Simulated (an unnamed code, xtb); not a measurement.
A geometry optimisation of C2H8AlFSi with r2SCAN-D4/def2-SVP

The starting geometry of this gas-phase singlet was built from a drawn formula by distance geometry and a force field; its bonds are those of `F[CH2][AlH][CH2][SiH3]`.

```xyz
13

C    -1.4413   -1.5756    1.4768
C    -0.0404    0.0269   -1.1953
Al   -1.2247   -1.3682   -0.4509
F    -1.9223   -0.4222    2.0180
Si    1.7619   -0.2600   -0.5664
H    -2.1487   -2.4102    1.7005
H    -0.4303   -1.8303    1.9049
H    -2.0263   -2.3301   -1.4638
H    -0.3436    1.0142   -0.8574
H     0.0026   -0.0188   -2.2568
H     2.6598    0.7729   -1.0898
H     2.1695   -1.5761   -1.0067
H     1.6970   -0.2441    0.8901
```

Task: Where would you expect an optimisation with r2SCAN-D4/def2-SVP to take it?

Result: It keeps its bonds, and is `F[CH2][AlH][CH2][SiH3]`.

The energy falls by 0.31 eV over 18 steps:

```csv
step,E − E(last) (eV)
1,0.315
3,0.052
5,0.015
7,0.010
9,0.002
10,0.001
12,0.000
14,0.000
16,0.000
18,0.000
```

Final geometry (Å):

```xyz
13

C    -1.5235   -1.5612    1.4414
C    -0.0823   -0.0452   -1.1364
Al   -1.1493   -1.5464   -0.5068
F    -1.0918   -0.3349    1.9786
Si    1.7197   -0.1805   -0.6204
H    -2.5934   -1.6938    1.6996
H    -0.9961   -2.3757    1.9794
H    -1.6603   -2.7295   -1.4407
H    -0.4749    0.8714   -0.6556
H    -0.1341    0.0873   -2.2313
H     2.5301    1.0096   -1.0279
H     2.3495   -1.3911   -1.2409
H     1.8197   -0.3316    0.8642
```

From the same start GFN2-xTB ends elsewhere, differing in Al3–F4 (1.90 against 2.77 Å here).

No frequencies were run, so the end isn't proven a minimum. Run with the unnamed code, 3.3 min on 2 threads of Intel(R) Xeon(R) Processor @ 2.50GHz (Skylake/Cascade Lake), on a shared host.
